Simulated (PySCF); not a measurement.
# Structure from 2D NMR

Compound of formula C₅H₁₁NO. Correlations simulated from computed shifts and the bond graph:

HSQC (one-bond C–H):
```
  δH    δC
3.64  71.3
2.21  49.3
2.19  58.8
```

COSY cross peaks (H two or three bonds apart, from the bond graph; peaks can be absent where the dihedral angle is near 90°):
```
  δH    δH
3.64  2.19
```

HMBC (two and three bonds, from the bond graph):
```
  δH                δC
3.64        71.3, 58.8
2.21              58.8
2.19  71.3, 58.8, 49.3
```

Non-relativistic, one conformer, in vacuum, averaged over atoms made equivalent by symmetry, fast rotation or ring inversion. PBE0-D3(BJ)/def2-TZVP structure; GIAO B97-2/pcSseg-2 shieldings; PySCF.

Scale: $^{1}$H, $^{13}$C against TMS (reference shieldings calculated alike).

Exchangeable hydrogens are left out of these lists.

Assemble the structure.

Answers

SMILES CN1CCOCC1.

Atom-mapped SMILES (the numbers label the heavy atoms): `[CH3:1][N:2]1[CH2:3][CH2:4][O:5][CH2:6][CH2:7]1`; H(Xn) means a hydrogen on atom n.

1. δC 71.3 is C4/C6, an sp3 CH2 bonded to O (δH 3.64).
2. δC 58.8 is C3/C7, an sp3 CH2 bonded to N (δH 2.19).
3. δC 49.3 is C1, a methyl carbon bonded to N (δH 2.21).
4. COSY links 3.64–2.19.

The data come from this structure; uniqueness wasn't tested.

Shifts are as computed. Against solution values, carbons near 30 ppm lie about +3 ppm off and those near 130 ppm about +7 ppm. Of 1309 compounds with measured shifts, 239 miss one by over three times the rms of a fit or turn the order of signals round; such compounds aren't used in these exercises.

Time and hardware: the B97-2/pcSseg-2 NMR shielding run behind this (18 atoms in its input) took 4.3 min on 2 threads of Intel Xeon at 2.5 GHz, with a peak memory of 2.8 GiB. The host was shared with other jobs.
